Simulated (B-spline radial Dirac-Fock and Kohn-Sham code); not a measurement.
Form factor and incoherent scattering function of Fm³⁵⁺

System: fermium as Fm³⁵⁺ in the configuration [Kr] 4d10 4f14 5s2 5p3.

Input file task.json (cfg lists n, l and occupation; rrms is the nuclear radius in fm):

```json
{"items": [{
  "Z": 100,
  "q": 35,
  "cfg": [[1, 0, 2], [2, 0, 2], [2, 1, 6], [3, 0, 2], [3, 1, 6], [3, 2, 10], [4, 0, 2], [4, 1, 6], [4, 2, 10], [4, 3, 14], [5, 0, 2], [5, 1, 3]],
  "A": 257,
  "rrms": 5.8852,
  "do": ["scatter"],
  "s": [0.0, 0.05, 0.1, 0.15, 0.2, 0.25, 0.3, 0.35, 0.4, 0.45, 0.5, 0.6, 0.7, 0.8, 0.9, 1.0, 1.1, 1.2, 1.4, 1.6, 1.8, 2.0, 2.5, 3.0, 3.5, 4.0, 5.0, 6.0],
  "pz": [0, 0.1, 0.2, 0.3, 0.4, 0.5, 0.6, 0.8, 1.0, 1.2, 1.4, 1.6, 1.8, 2.0, 2.5, 3.0, 4.0, 5.0, 7.0, 10.0, 15.0, 20.0, 30.0, 40.0, 60.0, 100.0],
  "hv_scatter": [1000, 8047.8, 17479.3, 20000, 30000, 100000, 500000, 1000000]
}]}
```

Command: `python xray_run.py task.json out`

Calculated with a radial atomic solver, using Dirac-Fock orbitals of the configuration average with a finite nucleus. f₀ is the Fourier transform of the spherical electron density, S the Waller-Hartree incoherent function, and s = sin θ/λ.

```
s (Å⁻¹)      f₀       S
      0  65.000   0.000
   0.05  64.901   0.085
    0.1  64.606   0.336
   0.15  64.120   0.745
    0.2  63.450   1.300
   0.25  62.608   1.982
    0.3  61.607   2.773
   0.35  60.461   3.652
    0.4  59.188   4.598
   0.45  57.806   5.594
    0.5  56.331   6.623
    0.6  53.180   8.723
    0.7  49.875  10.818
    0.8  46.537  12.861
    0.9  43.264  14.829
      1  40.129  16.713
    1.1  37.180  18.510
    1.2  34.443  20.217
    1.4  29.640  23.378
    1.6  25.698  26.238
    1.8  22.525  28.859
      2  20.009  31.296
    2.5  15.868  36.816
      3  13.498  41.529
    3.5  11.748  45.277
      4  10.164  48.143
      5   7.503  52.181
      6   5.864  54.994
```

f₀ starts at the number of electrons, 65, and has fallen to half at s ≈ 1.28 Å⁻¹. The sum of ⟨r²⟩ over the electrons is 5.374 bohr².
